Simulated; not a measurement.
The numbers below are computed, except where a source is named.
S I, configuration [Ne] 3s2 3p3.5 4s0.5 (fractional occupations, a model configuration). Level of theory: scalar-relativistic Kohn-Sham, LDA (Slater exchange, Perdew-Wang correlation), spin-polarised, spherical densities, point nucleus; open shells are filled with parallel spins first (a radial shooting solver on a logarithmic mesh with Libxc functionals).

Unscreened Slater integrals over Kohn-Sham orbitals (hartree). They are taken over the spin-up orbitals.

integral       value
F0(4s,4s)    0.14575
F0(4s,3p)    0.18881
G1(4s,3p)   0.012590
F0(4s,3s)    0.19116
G0(4s,3s)  0.0072628
F0(4s,2p)    0.20156
G1(4s,2p)  0.0032191
F0(3p,3p)    0.46121
F2(3p,3p)    0.22941
F0(3p,3s)    0.49755
G1(3p,3s)    0.32467
F0(3p,2p)    0.63569
F2(3p,2p)    0.10159
G0(3p,2p)   0.040613
G2(3p,2p)   0.040168
F0(3s,3s)    0.54330
F0(3s,2p)    0.72628
G1(3s,2p)   0.052992
F0(2p,2p)     2.0706
F2(2p,2p)    0.95614

Derived for the open shells (J is the average intra-shell exchange parameter used in DFT+U). 3p: J = F2/5 = 0.04588 hartree.

Run time: the run behind this took 0.17 s (wall time) on one thread (processor not recorded).
